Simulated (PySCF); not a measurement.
Species: C6H10O.
Numbering: `[CH2:1]1[CH2:2][C@H:3]2[CH2:4][CH2:5][C@@H:6]1[O:7]2`

NICS is the negative of the GIAO shielding at a point without a nucleus: at the ring centre (0) and 1 Å above and below it (1); zz is the component along the ring normal. Level: GIAO HF/pcSseg-1 (PySCF, non-relativistic, gas phase) on the PBE0-D3(BJ)/def2-SVP geometry, one conformer.

Ring bond lengths (Å): C1–C2 1.547, C2–C3 1.538, C3–O7 1.420, O7–C6 1.420, C6–C1 1.538; C3–C4 1.538, C4–C5 1.547, C5–C6 1.538, C6–O7 1.420, O7–C3 1.420.

**Question.** What do the NICS probes read (ppm)?

**Answer.** 
```tsv
ring	type	NICS(0)	NICS(1), two faces	NICS(1)zz, two faces	rms pucker (Å)	centre to ring atoms, mean (Å)
C1–C2–C3–O7–C6	5-membered ring with O; formal bonds all single	-9.8	-8.0 / -4.6	-10.8 / -7.9	0.24	1.23
C3–C4–C5–C6–O7	5-membered ring with O; formal bonds all single	-9.8	-4.6 / -8.0	-7.9 / -10.8	0.24	1.23
```

**Question.** What can be read from them?

**Answer.** 
- C1–C2–C3–O7–C6: mean NICS(1)zz -9.4 ppm, shielded. C1, C2, C3, C6 have four or more neighbours, and the NICS criterion for π rings isn't applied.
- C3–C4–C5–C6–O7: mean NICS(1)zz -9.4 ppm, shielded. C3, C4, C5, C6 have four or more neighbours, and the NICS criterion for π rings isn't applied.

**Question.** What are the shieldings of the ring atoms and their hydrogens in the same run (means over atoms taken as equivalent)?

**Answer.** 
| atoms | environment | σ isotropic (ppm) |
| --- | --- | --- |
| C1 (×4) | ring CH2 carbon | 162.5 |
| C3 (×2) | sp3 carbon bound to oxygen | 124.3 |
| O7 | cyclic ether oxygen | 259.2 |
| H on C1 (×4) | methylene hydrogen | 30.77 |
| H on C1 (×4) | methylene hydrogen | 30.18 |
| H on C3 (×2) | methine hydrogen | 27.84 |

**Question.** How do the values depend on the level or the medium?

**Answer.** 
```tsv
level	NICS(0), C1–C2–C3–O7–C6	mean NICS(1)zz, C1–C2–C3–O7–C6	NICS(0), C3–C4–C5–C6–O7	mean NICS(1)zz, C3–C4–C5–C6–O7
HF/pcSseg-1, gas	-9.8	-9.4	-9.8	-9.4
PBE0/pcSseg-1, gas	-9.7	-9.8	-9.7	-9.8
```

The geometry is the same throughout.

The run took 7.2 s of wall time on one thread, x86-64 server, no GPU, shared host. This is the whole shielding run at HF/pcSseg-1, SCF included.
